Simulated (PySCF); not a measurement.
AlF3, charge -1, doublet, at a GFN2-xTB geometry (such geometries of metal compounds can be far from the true shape) (a state made from the parent by changing its charge; the spin is typed, not shown lowest); PySCF with PBE/def2-SVP, IEF-PCM(water).

The PySCF input:
```python
from pyscf import gto, scf, dft, solvent

mol = gto.Mole()
mol.atom = '''
    Al    0.000000    0.000000   -0.000000
    F    -1.490246   -0.955511    0.061260
    F    -0.022728    1.633369   -0.684964
    F     1.512974   -0.677858    0.623704
'''
mol.basis = 'def2-svp'
mol.charge = -1
mol.spin = 1
mol.verbose = 4
mol.build()

mf = dft.UKS(mol)
mf.xc = 'pbe'
mf = mf.PCM()
mf.with_solvent.method = 'IEF-PCM'
mf.with_solvent.eps = 78.3553
mf.with_solvent.vdw_scale = 1.0
mf.kernel()
```

The log (banner, timings and long lists left out):

```
PySCF version 2.14.0

[INPUT] verbose = 4
[INPUT] num. atoms = 4
[INPUT] num. electrons = 41
[INPUT] charge = -1
[INPUT] spin (= nelec alpha-beta = 2S) = 1
[INPUT] symmetry False subgroup None
[INPUT] Mole.unit = angstrom
[INPUT] Symbol           X                Y                Z      unit          X                Y                Z       unit  Magmom
[INPUT]  1 Al     0.000000000000   0.000000000000   0.000000000000 AA    0.000000000000   0.000000000000   0.000000000000 Bohr   0.0
[INPUT]  2 F     -1.490246000000  -0.955511000000   0.061260000000 AA   -2.816156798229  -1.805654099009   0.115764622391 Bohr   0.0
[INPUT]  3 F     -0.022728000000   1.633369000000  -0.684964000000 AA   -0.042949695359   3.086620070355  -1.294394365187 Bohr   0.0
[INPUT]  4 F      1.512974000000  -0.677858000000   0.623704000000 AA    2.859106493588  -1.280965971345   1.178629742796 Bohr   0.0

nuclear repulsion = 146.773127003463
number of shells = 26
number of NR pGTOs = 108
number of NR cGTOs = 60
basis = def2-svp
ecp = {}

******** <class 'pyscf.solvent._attach_solvent.PCMUKS'> ********
method = PCMUKS
initial guess = minao
damping factor = 0
level_shift factor = 0
DIIS = <class 'pyscf.scf.diis.CDIIS'>
diis_start_cycle = 1
diis_space = 8
diis_damp = 0
SCF conv_tol = 1e-09
SCF conv_tol_grad = None
SCF max_cycles = 50
direct_scf = True
direct_scf_tol = 1e-13
number electrons alpha = 21  beta = 20
XC library pyscf.dft.libxc version 7.1.2
    S. Lehtola, C. Steigemann, M. J. T. Oliveira, and M. A. L. Marques,  SoftwareX 7, 1–5 (2018)
XC functionals = pbe
    J. P. Perdew, K. Burke, and M. Ernzerhof,  Phys. Rev. Lett. 77, 3865 (1996)
    J. P. Perdew, K. Burke, and M. Ernzerhof,  Phys. Rev. Lett. 78, 1396 (1997)
    J. P. Perdew, K. Burke, and M. Ernzerhof,  Phys. Rev. Lett. 77, 3865 (1996)
    J. P. Perdew, K. Burke, and M. Ernzerhof,  Phys. Rev. Lett. 78, 1396 (1997)
radial grids:
    Treutler-Ahlrichs [JCP 102, 346 (1995); DOI:10.1063/1.469408] (M4) radial grids

becke partition: Becke, JCP 88, 2547 (1988); DOI:10.1063/1.454033
pruning grids: <function nwchem_prune>
grids dens level: 3
symmetrized grids: False
atomic radii adjust function: <function treutler_atomic_radii_adjust>
small_rho_cutoff = 0
******** <class 'pyscf.solvent.pcm.PCM'> (In testing) ********

WARN: PCM is an experimental feature. It is still in testing.
Features and APIs may be changed in the future.

lebedev_order = 29 (302 grids per sphere)
eps = 78.3553
frozen = False
Set gradient conv threshold to 3.16228e-05
tot grids = 61968
PCM E_diel = -0.00362211849256002
Solvent Energy = -0.00362211849256002
init E= -541.302745089683

PCM E_diel = -0.119525539296241
Solvent Energy = -0.119525539296241
cycle= 1 E= -541.285049837487  delta_E= 0.0177  |g|= 0.839  |ddm|= 1.62
PCM E_diel = -0.0928647221017898
Solvent Energy = -0.0928647221017898
cycle= 2 E= -540.37603629463  delta_E= 0.909  |g|= 1.83  |ddm|= 2.15
PCM E_diel = -0.102705602069605
Solvent Energy = -0.102705602069605
cycle= 3 E= -541.522457483631  delta_E= -1.15  |g|= 0.0295  |ddm|= 1.55
PCM E_diel = -0.101314563827656
Solvent Energy = -0.101314563827656
cycle= 4 E= -541.522928648693  delta_E= -0.000471  |g|= 0.0097  |ddm|= 0.0808
PCM E_diel = -0.101490531851628
Solvent Energy = -0.101490531851628
cycle= 5 E= -541.522969882043  delta_E= -4.12e-05  |g|= 0.00168  |ddm|= 0.0208
PCM E_diel = -0.101522563340668
Solvent Energy = -0.101522563340668
cycle= 6 E= -541.522970891402  delta_E= -1.01e-06  |g|= 0.000245  |ddm|= 0.00142
PCM E_diel = -0.101523413236671
Solvent Energy = -0.101523413236671
cycle= 7 E= -541.522970886522  delta_E= 4.88e-09  |g|= 0.000292  |ddm|= 0.000415
PCM E_diel = -0.101523533190139
Solvent Energy = -0.101523533190139
cycle= 8 E= -541.52297091489  delta_E= -2.84e-08  |g|= 1.84e-05  |ddm|= 0.000208
PCM E_diel = -0.101523334806519
Solvent Energy = -0.101523334806519
cycle= 9 E= -541.522970915017  delta_E= -1.27e-10  |g|= 2.68e-06  |ddm|= 2.56e-05
PCM E_diel = -0.101523203248704
Solvent Energy = -0.101523203248704
Extra cycle  E= -541.522970915016  delta_E= 5.68e-13  |g|= 4.33e-06  |ddm|= 7.6e-06
converged SCF energy = -541.522970915016  <S^2> = 0.75222113  2S+1 = 2.0022199
```
